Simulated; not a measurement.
Br2Ge, triplet, at a GFN2-xTB geometry (the spin is typed, not shown lowest), with bond 3-1 at 1.5 times its length.

Here is a job for the program.
Input:
```yaml
crystal:
  periodic: [false, false, false]
  atoms:
    - {symbol: Ge, position_ang: [0.01662620, 0.00626078, 1.00353305]}
    - {symbol: Br, position_ang: [1.08727208, -1.65040649, -0.46661885]}
    - {symbol: Br, position_ang: [-1.66202287, 2.46389315, -1.17811213]}
basis:
  gaussian:
    orbitals: STO-3G
hamiltonian:
  xc: pbe
magnetization: {spin_polarized: true, initial_magnetization: 2}
scf: {lower_state_search: standard}
```

What does this run give for the number of basis functions, total energy, <S^2>?


```json
{
 "number_of_basis_functions": "54",
 "total_energy": "-7143.6770 Eh",
 "<S^2>": "2.003"
}
```
